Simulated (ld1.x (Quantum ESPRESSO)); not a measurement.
## Pseudopotential generation for Os (Z = 76): PAW, PBE, scalar-relativistic.

osmium, PAW, made with ld1.x (Quantum ESPRESSO) 7.5 (PBE, scalar-relativistic). Core [Kr] 4d10 4f14, reference 5s2 5p6 5d6 6s1.5 6p0 (charge +0.5). Waves: 5s (bound): rcut 1.30, rcutus 1.40 bohr; 6s (bound): rcut 1.30, rcutus 1.40 bohr; 5p (bound): rcut 1.70, rcutus 1.90 bohr; 6p (bound, empty): rcut 1.70, rcutus 1.90 bohr; 5d (bound): rcut 1.15, rcutus 1.45 bohr; 5d channel at -0.2 Ry: rcut 1.15, rcutus 1.45 bohr; 5f channel at 0.4 Ry: rcut 1.10, rcutus 1.55 bohr. Local part: all-electron potential smoothed inside 1.65 bohr (lloc = -1). Core correction: Bessel-smoothed model core inside 1.25 bohr. Augmentation charge: GAUSS, radius 1.10 bohr.

All-electron outer shells of the reference configuration (PBE, scalar-relativistic, ld1.x):

```csv
shell,level (eV),outermost node (bohr),outermost maximum (bohr)
5s,-95.43,0.51,0.91
4f,-55.85,–,0.40
5p,-54.73,0.55,1.03
5d,-10.07,0.60,1.36
6s,-9.55,1.20,2.45
6p,-4.05,1.43,3.30
```

What the tests gave:

| Item | Value |
| --- | --- |
| Configuration tests | test run stopped at test 3 of 7 (negative rho) |
| Lowest eigenvalue of the overlap operator | -0.14 (p channel); it is negative, so in a basis up to 400 Ry S is not positive definite and the file is unfit for use |

The ghost test of this file was not conclusive. Its overlap operator is not positive definite in a basis up to 400 Ry (lowest eigenvalue p -0.14), so the file is unfit for use: the generalised eigenproblem breaks down once the basis is large enough, and its test numbers describe a broken file.

Generation and tests took about 1.8 s on one core of a shared server CPU.
